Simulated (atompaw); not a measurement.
## Logarithmic derivatives: Fr, PAW (atompaw)

* Element: Fr (Z = 87)
* Generator: atompaw 4.2.0.5
* Type: PAW
* Functional: PBE
* Relativity: scalar-relativistic
* Frozen core: [Xe] 4f14 5d10
* Valence charge: 9
* Reference configuration: 6s2 6p6 7s1 7p0
* Partial waves: 6s (bound): rc 3.00 bohr; 7s (bound): rc 3.00 bohr; 6p (bound): rc 2.85 bohr; 7p (bound, empty): rc 3.00 bohr; 6d channel at 0.3 Ry: rc 3.00 bohr; 6d channel at 0.6 Ry: rc 3.00 bohr
* Local potential: bessel scheme, radius 2.10 bohr
* Core correction: smooth core density matched at 2.30 bohr
* Augmentation charge: besselshape compensation charge, radius 2.85 bohr; PAW radius 3.00 bohr; waves and projectors: custom rrkj vanderbiltortho

The phase is arctan(r·u′/u) with u = r·R(r), unwrapped; energies in Ry, scanned from -4 to 5 Ry. A pole is an energy at which the radial function vanishes at the test radius. The pseudo phase is shifted by a multiple of π to meet the all-electron one at the reference energy, and phase errors are pseudo minus all-electron; the curves can meet again beyond the range given. Levels narrower than the energy grid can be missing from the lists of poles.

| channel | radius (bohr) | reference energy (Ry) | poles, all-electron | poles, pseudo | unbroken range about the reference energy with phases within 0.05 rad | phase error 1 Ry above the reference energy (rad) |
| --- | --- | --- | --- | --- | --- | --- |
| s | 3.00 | -0.16 | -1.88, 3.96 | -1.88, 3.23 | below 3.1 | -0.016 |
| p | 3.00 | -0.04 | -0.30 | -0.30 | below 2.1 | +0.001 |
| d | 3.00 | 0.30 | 1.87 | 1.87 | below 3.7 | -0.000 |

Phases in the s channel:

```
E (Ry)  all-electron  pseudo
 -4.00         1.367   1.367
 -3.52         1.339   1.339
 -3.04         1.288   1.288
 -2.56         1.118   1.118
 -2.08        -1.324  -1.324
 -1.60        -1.681  -1.681
 -1.12        -1.771  -1.771
 -0.64        -1.848  -1.848
 -0.16        -1.956  -1.956
  0.32        -2.171  -2.172
  0.80        -2.792  -2.806
  1.28        -3.892  -3.924
  1.76        -4.345  -4.371
  2.24        -4.513  -4.540
  2.72        -4.599  -4.635
  3.20        -4.654  -4.708
  3.68        -4.693  -4.800
  4.16        -4.725  -5.161
  4.64        -4.755  -7.554
```

Cost: the atompaw run behind this took 2.5 min of wall time on one thread (processor not recorded).
